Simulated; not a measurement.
`F[SiH](Cl)C(F)(F)F` + `O[SiH3]` → `F[SiH](Cl)O[SiH3]` + `FC(F)F` at 298.15 K and 1 bar (ligand exchange at the Si–C bond).

Computed with an electronic-structure code on PBE0-D4/def2-TZVP structures; ΔE is electronic, products minus reactants. CCSD(T)/CBS is the MP2 limit (def2-TZVPP, def2-QZVPP) plus CCSD(T) − MP2 in def2-TZVPP, frozen cores. This one scheme is used for every species. One conformer a species, not always the lowest.

```csv
species,CCSD(T)/CBS energy (Eh),H − E (kJ/mol),S (J/(mol·K))
`F[SiH](Cl)C(F)(F)F`,-1186.79275,96.2,375.6
`O[SiH3]`,-366.69042,113.6,257.8
`F[SiH](Cl)O[SiH3]`,-1215.52253,138.1,384.0
`FC(F)F`,-338.02896,78.4,259.5
```

H − E and S are ideal-gas, rigid-rotor, harmonic terms from PBE0-D4/def2-TZVP, for one conformer and one mirror image of each species. 1 Eh = 2625.50 kJ/mol, R = 8.31446 J/(mol·K).

Question: By hand: ΔE, ΔH, ΔS and ΔG.

Answer: ΔE = (-1215.52253) + (-338.02896) − (-1186.79275) − (-366.69042) = -0.06832 Eh = -179.4 kJ/mol. Δ(H − E) = 138.1 + 78.4 − 96.2 − 113.6 = 6.7, so ΔH = -172.7 kJ/mol. ΔS = 384.0 + 259.5 − 375.6 − 257.8 = 10.1 J/(mol·K). ΔG = -172.7 − 298.15 × (10.1)/1000 = -175.7 kJ/mol.

Question: By hand: the equilibrium constant, and the temperature at which ΔG would vanish if ΔH and ΔS stayed fixed.

Answer: log₁₀ K = −ΔG/(RT ln 10) = 30.8. ΔH and −TΔS have one sign here, so there is no such temperature.

The number of gas molecules stays the same, so ΔS is small and ΔH decides. A doubt of 5 kJ/mol in ΔE shifts log₁₀ K by 0.9 here. Other conformers and mirror images would add mixing entropy, several J/(mol·K) or more a flexible species. Modes under 60 cm⁻¹, often nearly free rotors, make the harmonic entropy too high. These are equilibria of isolated gas molecules and say nothing of rates. Largest T1 diagnostic: 0.012 (customary marks: 0.02 for closed shells, 0.045 for open ones).

ΔS is within the doubt of such terms, so its sign, and with it that verdict, could turn.

Wall-clock times of runs on species here (5 to 9 atoms): PBE0-D4/def2-TZVPP single point (4 runs), 0.65 to 4.1 s each on 2 to 4 threads; MP2/def2-QZVPP single point (3 runs), 4.3 to 21 s each on 2 to 4 threads; PBE0-D4/def2-TZVP relaxation (4 runs), 3.8 to 85 s each on 2 to 4 threads; CCSD(T)/def2-QZVPP single point, 44 s on 4 threads; CCSD(T)/def2-TZVPP single point (4 runs), 4.3 s to 5.8 min each on 2 to 4 threads; PBE0-D4/def2-TZVP vibrational analysis (4 runs), 11 s to 2.7 min each on 2 to 4 threads. The processor was Arm Neoverse V2 (where recorded). Some hosts were shared, so the times are rough. The program was a development build.
